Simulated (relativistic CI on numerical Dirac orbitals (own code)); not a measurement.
## Sensitivity of the levels of Og82+ to α and to the nuclear radius

These numbers are calculated, not measured: Dirac-Coulomb-Breit CI, separate exchange-only KLI orbitals for each configuration, derivatives by finite differences, unscaled Slater integrals, QED left out (own radial code, finite nucleus).

Configuration list (outside the closed core [Ar] 3d10): 4s²4p⁶, 4s²4p⁵4d, 4s²4p⁴4d², 4s²4p⁵4f, 4s4p⁶4d, 4s²4p⁴4f², 4s4p⁶4f, 4s²4p⁴4d4f. Levels of other configurations are missing.

With x = (α/α₀)² − 1 an excitation energy changes as ω = ω₀ + qx; K = 2q/ω₀ is the relative enhancement. Terms are leading LS components, so labels can repeat. The field-shift factor is F = δν/δ⟨r²⟩ for the transition from the lowest level.

Lowest level 4s²4p⁶ ¹S0.

```csv
Level,ω₀ (cm⁻¹),q (cm⁻¹),F (GHz/fm²)
4s²4p⁵4d ³P°0,2612200,259500,988
4s²4p⁵4d ³P°1,2710549,271600,1010
4s²4p⁵4d ³F°3,2726225,257800,981
4s²4p⁵4d ³D°2,2748800,261800,999
4s²4p⁵4d ³F°4,4392174,2.077e+06,1800
4s²4p⁵4d ¹D°2,4427757,2.081e+06,1820
4s²4p⁵4d ³D°3,4506955,2.082e+06,1840
4s²4p⁵4d ¹P°1,4782050,2.11e+06,1790
4s²4p⁴4d² ⁵D0,5267379,546300,1930
4s²4p⁴4d² ⁵D1,5348407,558700,1910
4s²4p⁴4d² ³F3,5358403,545000,1940
4s²4p⁴4d² ³F2,5387169,562900,1910
4s²4p⁴4d² ³G4,5401571,543300,1950
```

At this charge energies of transitions that change n are usually good to better than 1 %, and those within a shell (Δn = 0) to a few per cent.

**Question.** Which transition from the lowest level has the largest |K|?

**Answer.** 4s²4p⁵4d ³F°4 at 4392174 cm⁻¹, K = 0.946.
